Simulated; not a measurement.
Question: Charge is removed step by step from the 6d3/2 level of Db2+, starting from [Rn] 5f14 6d(3/2: 2, 5/2: 0) 7s1. All-electron calculation, Dirac Kohn-Sham, PBEsol, spin-unpolarised, spherical densities, point nucleus. Program: a radial shooting solver on a logarithmic mesh with Libxc functionals. At the starting occupation the eigenvalue is -19.310 eV. Estimate the energy to remove one whole electron from this level, the eigenvalue at the end, and how far E(n) bends from a straight line.

Answer: Delta-SCF 24.368 eV; final eigenvalue -29.590 eV; the deviation from the straight line is -1.286 eV at 0.5 electron removed, the largest on the grid computed. Slater's transition state (half an electron removed) gives 24.326 eV. Integrating minus the eigenvalue over the occupation (Janak's theorem) gives 24.368 eV. The mean slope of the eigenvalue, de/dn, is 10.3 eV per electron.

Time and hardware: 11 timed runs behind this needed 0.23 s of wall time each, on one thread (processor not recorded).
